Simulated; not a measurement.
Reactions of `C[SiH2][SiH2][SeH]`.

Program: an electronic-structure code. Geometries: PBE0-D4/def2-TZVP. ΔE: electronic, gas phase. CBS: MP2 limit from def2 TZ/QZ plus the TZ coupled-cluster correction, frozen cores. This one scheme is used for every species. For Br, Se outer-core shells are correlated without core-valence functions, which leaves a few kJ/mol of doubt a bond. Scalar relativity is left out up to krypton. Each species was taken in one conformer, which may not be the lowest.

Question: Order these by ΔE at CCSD(T)/CBS, lowest first. (Best estimate.)
A. `C[SiH2][SiH2][SeH]` + NH₃ → `C[SiH2]N` + `[SiH3][SeH]`
B. `C[SiH2][SiH2][SeH]` + `N=C(O)Cl` → `COC(=N)Cl` + `[SiH3][SiH2][SeH]`
C. `C[SiH2][SiH2][SeH]` + `BOCCO` → `OC[SiH2][SeH]` + `BOC[SiH2]C`
D. `C[SiH2][SiH2][SeH]` + HBr → `[SeH][SiH2]Br` + `C[SiH3]`

Answer: D (-90.9 kJ/mol), A (-39.1 kJ/mol), C (+14.4 kJ/mol), B (+102.4 kJ/mol).

Largest T1 diagnostic: 0.013, for `BOC[SiH2]C`.

Wall times of runs on species here: PBE0-D4/def2-TZVP vibrational analysis (11 runs), 3.5 s to 4.2 min each. They ran on 2 to 4 threads of various AMD EPYC and Arm Neoverse processors (where recorded). Some shared hosts; development build.
